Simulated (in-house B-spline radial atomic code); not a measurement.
Checks on a self-consistent run for Fr3+, [Xe] 4f14 5d10 6s1 6p5. Method: Dirac-Hartree-Fock, average of configuration, Fermi nucleus of rms radius 5.6951 fm. Calculated with a B-spline radial code for spherical atoms.

| orbital | q | ε (Eh) | <1/r> | <r²> | small-component weight |
| --- | --- | --- | --- | --- | --- |
| 1s1/2 | 2 | -3743.54265 | 111.259 | 0.000305665 | 0.11186 |
| 2s1/2 | 2 | -691.56185 | 27.8218 | 0.00454211 | 0.026103 |
| 2p1/2 | 2 | -664.55625 | 27.7312 | 0.0031734 | 0.026179 |
| 2p3/2 | 4 | -557.50671 | 21.3534 | 0.00434267 | 0.022617 |
| 3s1/2 | 2 | -174.27198 | 10.1848 | 0.0293185 | 0.0088962 |
| 3p1/2 | 2 | -162.08307 | 10.0809 | 0.0265522 | 0.0088322 |
| 3p3/2 | 4 | -137.51388 | 8.41044 | 0.0327283 | 0.0078049 |
| 3d3/2 | 4 | -117.99889 | 8.29244 | 0.0248285 | 0.00766 |
| 3d5/2 | 6 | -112.92227 | 7.93623 | 0.0264899 | 0.0073908 |
| 4s1/2 | 2 | -44.56147 | 4.33332 | 0.138165 | 0.0031217 |
| 4p1/2 | 2 | -39.13580 | 4.22257 | 0.139139 | 0.0030241 |
| 4p3/2 | 4 | -32.83894 | 3.66876 | 0.167063 | 0.0026592 |
| 4d3/2 | 4 | -24.06440 | 3.47552 | 0.169903 | 0.0024448 |
| 4d5/2 | 6 | -22.88239 | 3.35158 | 0.17928 | 0.0023461 |
| 5s1/2 | 2 | -10.27597 | 1.84028 | 0.640001 | 0.00089013 |
| 5p1/2 | 2 | -8.20384 | 1.73121 | 0.709279 | 0.00080955 |
| 5p3/2 | 4 | -6.85351 | 1.53525 | 0.852771 | 0.00069393 |
| 4f5/2 | 6 | -11.35753 | 3.04478 | 0.182538 | 0.0019823 |
| 4f7/2 | 8 | -11.07061 | 2.9981 | 0.187588 | 0.0019419 |
| 5d3/2 | 4 | -3.72392 | 1.30312 | 1.15592 | 0.00052087 |
| 5d5/2 | 6 | -3.52910 | 1.25746 | 1.22733 | 0.000492 |
| 6s1/2 | 1 | -2.34703 | 0.755539 | 3.33692 | 0.00019847 |
| 6p1/2 | 1.6667 | -1.68296 | 0.666933 | 4.20418 | 0.00015758 |
| 6p3/2 | 3.3333 | -1.46608 | 0.593097 | 5.12504 | 0.00012827 |

Electron-electron repulsion V_ee = 8704.0312 hartree.

Problem. What total energy follows from the eigenvalues?

Solution. The eigenvalues count the repulsion twice, so E = Σqε - V_ee = -15601.138 - 8704.031 = -24305.169 hartree; the run printed -24305.169.

Problem. Does the Dirac virial theorem hold?

Solution. For a point nucleus E = -2c²Σq·w, with w the small-component weight. Here Σq·w = 0.64672 and c = 137.0360, so the ratio E/(-2c²Σq·w) is 1.000648; the finite nucleus accounts for the departure from 1.

Problem. What diamagnetic shielding (Lamb formula) and susceptibility (Langevin formula) do the radii give?

Solution. σ = (α²/3)Σq<1/r> = 711.936/(3·137.036²) = 12637 ppm, and χ = -0.79199×10⁻⁶·Σq<r²> = -40.89×10⁻⁶ cm³/mol with Σq<r²> = 51.633 bohr². Both are non-relativistic formulas without the paramagnetism of open shells; for so heavy an element the full relativistic shielding is larger by tens of per cent and can be twice as large.

Cost: the run behind this took 1.5 s (wall time) on one thread (processor not recorded).
